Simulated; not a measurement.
Reactions of C$_{2}$H$_{10}$N$_{2}$Si, SMILES `CC(N)[SiH2]N`.

Program: an electronic-structure code. Geometries: PBE0-D4/def2-TZVP. ΔE: electronic, gas phase. CBS: MP2 limit from def2 TZ/QZ plus the TZ coupled-cluster correction, frozen cores. This one scheme is used for every species. DFT in def2-TZVPP. For Ga, Ge outer-core shells are correlated without core-valence functions, which leaves a few kJ/mol of doubt a bond. Scalar relativity is left out up to krypton. One conformer a species, not always the lowest.

```
                                                              reaction  CCSD(T)/CBS(def2) (eV)
                               `CC(N)[SiH2]N` + H₂ → `CC[SiH2]N` + NH₃                   -1.02
                           `CC(N)[SiH2]N` + H–F → `CC(F)[SiH2]N` + NH₃                       ?
       `CC(N)[SiH2]N` + `N[Si](O)(F)F` → `N[SiH2]O[Si](N)(F)F` + `CCN`                   -1.45
`CC(N)[SiH2]N` + `[NH2][GeH2][NH2]` → `N[SiH2][NH][GeH2][NH2]` + `CCN`                   -0.92
                                     `CC(N)[SiH2]N` → `CCN` + `N[SiH]`                    1.50
                   `CC(N)[SiH2]N` + `C=CCC` → `C=C[SiH2]N` + `CCC(C)N`                       ?
                       `CC(N)[SiH2]N` + `CCF` → `N[SiH2]CF` + `CC(C)N`                       ?
                               `CC(N)[SiH2]N` + H₂ → `NC[SiH2]N` + CH₄                   -0.65
                          `CC(N)[SiH2]N` + CH₃OH → `CO[SiH2]N` + `CCN`                   -1.26
`CC(N)[SiH2]N` + `[NH2][GaH][CH2]F` → `C[NH][GaH][CH2]F` + `NC[SiH2]N`                    0.45
```

Fill in the missing values. (An estimate is asked.)

The calculation gave: `CC(N)[SiH2]N` + H–F → `CC(F)[SiH2]N` + NH₃: +0.16 eV; `CC(N)[SiH2]N` + `C=CCC` → `C=C[SiH2]N` + `CCC(C)N`: -0.16 eV; `CC(N)[SiH2]N` + `CCF` → `N[SiH2]CF` + `CC(C)N`: +0.10 eV.

Largest T1 diagnostic: 0.015, for `N[SiH]`.

Wall times of runs on species here (2 to 16 atoms): PBE0-D4/def2-TZVPP single point (24 runs), 0.05 to 6.5 s each on 2 to 4 threads, plus one NVIDIA H100 GPU for 2 of the runs; CCSD(T)/def2-TZVPP single point (24 runs), 0.1 s to 12 min each on 2 to 4 threads, plus one NVIDIA H100 GPU for 3 of the runs. They ran on various AMD EPYC, Arm Neoverse and Intel Xeon processors (where recorded). Some hosts and some GPUs were shared with other jobs. The program was a development build.
